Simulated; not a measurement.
Ligand-field states of Cu(en)F2 (C₂H₈CuF₂N₂) at its r2SCAN-D4/def2-SVP geometry (relaxed as a doublet).

```xyz
15

Cu    0.564    1.026    1.216
N    -0.115    1.148   -0.742
C    -0.138   -0.186   -1.342
C    -0.614   -1.182   -0.278
N     0.201   -0.996    0.922
H    -1.020    1.619   -0.752
H     0.571    1.808   -1.112
H    -0.767   -0.255   -2.247
H     0.892   -0.439   -1.644
H    -1.662   -0.961   -0.015
H    -0.590   -2.213   -0.676
H     1.090   -1.496    0.897
H    -0.240   -1.213    1.817
F     0.781    0.576    2.962
F     1.046    2.763    0.994
```

CASSCF(9,5) on the Cu 3d shell in def2-SVP, averaged with equal weights over 5 doublets, then SC-NEVPT2; no spin–orbit coupling. The space holds no ligand orbitals and no second d shell, so covalent complexes are described poorly.

(1) Estimate the states' energies above the lowest.

Results:

(1) 
```
    state  CASSCF (eV)  NEVPT2 (eV)
doublet 1         0.00         0.00
doublet 2         1.00         1.34
doublet 3         1.49         1.88
doublet 4         1.65         2.10
doublet 5         1.70         2.15
```
The lowest NEVPT2 state is a doublet. Hardware: 4 threads of Arm Neoverse V1 on a shared host. Wall time 20 s, peak host memory 0.97 GiB.
